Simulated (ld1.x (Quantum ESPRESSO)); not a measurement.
Pseudopotential generation for caesium (Cs): RRKJ, LDA (PZ), fully relativistic.

ld1.x (Quantum ESPRESSO) 7.5 was run on this input:

```
&input
   title='Cs', zed=55., rel=2, dft='PZ', iswitch=3,
   config='[Xe] 5d0.5 6s0.5 6p0', rel_dist='average',
   nld=5, rlderiv=4.55, eminld=-3.0, emaxld=5.0, deld=0.02
 /
 &inputp
   pseudotype=2, tm=.false., rho0=0.005, lloc=-2, rcloc=3.25,
   nlcc=.true., new_core_ps=.true.,
   file_pseudopw='Cs.UPF', file_wfcaegen='ae.wfc', file_wfcncgen='nc.wfc', file_beta='beta', file_chi='chi'
 /
3
6S  1  0   0.50   0.00  4.20  4.20  0.0
5P  2  1   6.00   0.00  2.15  2.15  0.0
5D  3  2   0.50   0.00  4.20  4.20  0.0
 &test
   configts(1)='5p6 5d0.5 6s0.5 6p0'
 /
```

Command:

```bash
ld1.x < Cs.in > Cs.out
```

Resulting log (shortened: banner, matrices, multipoles, cross overlaps and the repeated all-electron block are left out):

```
[... start of the log left out ...]

      Generating local potential from pseudized AE potential:
      Matching radius rcloc =   3.2500
      Enforcing V''(0)=0 (lloc=-2)

      Local pseudo, rcloc= 3.214 Estimated cut-off energy=     3.10 Ry

      Computing core charge for nlcc:

       r > 1.37 : true rho core
      Core charge pseudized with two Bessel functions
      Integrated core pseudo-charge :  15.49

     Fully relativistic calculation: |psi|^2

     Wfc 6S LC norm =  0.99998575 SC norm =  0.00001342 missing  0.00000083

     Wfc 5P LC norm =  0.99988461 SC norm =  0.00011538 missing  0.00000001

     Wfc 5P LC norm =  0.99989514 SC norm =  0.00010481 missing  0.00000005

     Wfc 5D LC norm =  0.99998451 SC norm =  0.00001530 missing  0.00000019

     Wfc 5D LC norm =  0.99998578 SC norm =  0.00001246 missing  0.00000176
     Message from routine compute phi:
     negative determinant

      ld=   0.086232 f2ae  0.111032 faenor  0.265003
           0        1252        1251   101.25750379210916

 %%%%%%%%%%%%%%%%%%%%%%%%%%%%%%%%%%%%%%%%%%%%%%%%%%%%%%%%%%%%%%%%%%%%%%%%%%%%%%
     Error in routine compute_chi (1):
     n is too large
 %%%%%%%%%%%%%%%%%%%%%%%%%%%%%%%%%%%%%%%%%%%%%%%%%%%%%%%%%%%%%%%%%%%%%%%%%%%%%%

     stopping ...
```

The run stopped because the Bessel-function wave could not be built (negative determinant in compute_phi), and the routine for χ then failed on it.

The run took about 0.19 s on one core of a shared server CPU.
